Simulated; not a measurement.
Consider the redistribution: `C[O][Al]([CH3])[SiH3]` + `F[B](F)[AlH2]` → `F[B]([AlH2])[SiH3]` + `C[O][Al]([CH3])[F]`.

Gas-phase electronic energies from the program, PBE0-D4/def2-TZVP geometries. CBS: MP2 limit from def2 TZ/QZ plus the TZ coupled-cluster correction, frozen cores. DFT in def2-TZVPP. Each species was taken in one conformer, which may not be the lowest.

`C[O][Al]([CH3])[SiH3]`:

Z-matrix (Å, degrees):
```
C
O 1 1.396
H 1 1.098 2 112.6
H 1 1.095 2 110.1 3 120.6
H 1 1.095 2 110.2 3 -120.6
Al 2 1.692 1 135.1 3 1.3
Si 6 2.461 2 118.0 1 0.3
C 6 1.944 2 117.3 1 -180.0
H 7 1.492 6 113.4 2 -11.7
H 7 1.492 6 111.6 2 -132.7
H 7 1.493 6 111.1 2 108.6
H 8 1.095 6 111.2 2 -122.6
H 8 1.092 6 111.6 2 -1.7
H 8 1.095 6 111.0 2 119.0
```

`F[B](F)[AlH2]`:

Cartesian coordinates in Å:
```
F 1.736 -0.142 1.235
B 1.100 -0.083 0.073
F 1.884 -0.132 -0.996
Al -1.045 0.079 -0.069
H -1.736 1.507 -0.108
H -1.940 -1.230 -0.135
```

`F[B]([AlH2])[SiH3]`:

```xyz
9

F    -1.714   -1.254    0.483
B    -0.614   -0.536    0.261
Al    1.189   -0.949    1.397
Si   -0.691    0.932   -1.166
H     1.474   -0.193    2.769
H     2.296   -1.949    0.839
H     0.274    0.566   -2.246
H    -2.025    1.183   -1.778
H    -0.189    2.201   -0.560
```

`C[O][Al]([CH3])[F]`:

Cartesian coordinates in Å:
```
C 2.041 0.815 -0.530
O 0.914 0.306 0.124
Al -0.631 -0.176 -0.315
C -1.891 -0.835 0.990
F -1.051 -0.072 -1.912
H 2.304 1.794 -0.116
H 2.895 0.146 -0.379
H 1.884 0.930 -1.608
H -2.784 -0.205 1.022
H -2.225 -1.844 0.736
H -1.454 -0.859 1.990
```

| level | ΔE (kJ/mol) |
| --- | --- |
| PBE | 18.4 |
| r2SCAN0 | 14.8 |

(1) What does CCSD(T)/CBS give? (An estimate is asked.)

Largest T1 diagnostic among the species: 0.015.

## Answers

(1) The program gave: +9.3 kJ/mol. The listed levels differ from it by 9.1, 5.5 kJ/mol.

Leaving LDA and LC-ωPBE aside and taking each functional with its dispersion term where it has one, the values, not all of them listed here, spread over 10.6 kJ/mol, from BLYP-D4 to HSE06-D4. LDA lies +8.7 kJ/mol from PBE without D4. At CCSD(T), def2-SVP lies +15.0 kJ/mol from the extrapolated value and def2-TZVPP +5.2 kJ/mol.

CCSD(T)/CBS has its own doubt, a few kJ/mol and more with outer-core shells, so smaller differences from it don't rank the levels.

Wall times of runs on species here (6 to 14 atoms): BLYP-D4/def2-TZVPP single point (4 runs), 1.4 to 2.8 s each; LC-wPBE/def2-TZVPP single point (4 runs), 1.8 to 3.5 s each; PBE0-D4/def2-TZVPP single point (4 runs), 1.9 to 3.9 s each; PBE0-D4/def2-TZVP relaxation (4 runs), 22 s to 2.7 min each; CCSD(T)/def2-TZVPP single point (4 runs), 29 s to 7.6 min each; PBE0-D4/def2-TZVP vibrational analysis (4 runs), 54 s to 3.8 min each. They ran on 2 to 4 threads of various Arm Neoverse and Intel Xeon processors. The hosts were shared with other jobs. The program was a development build.
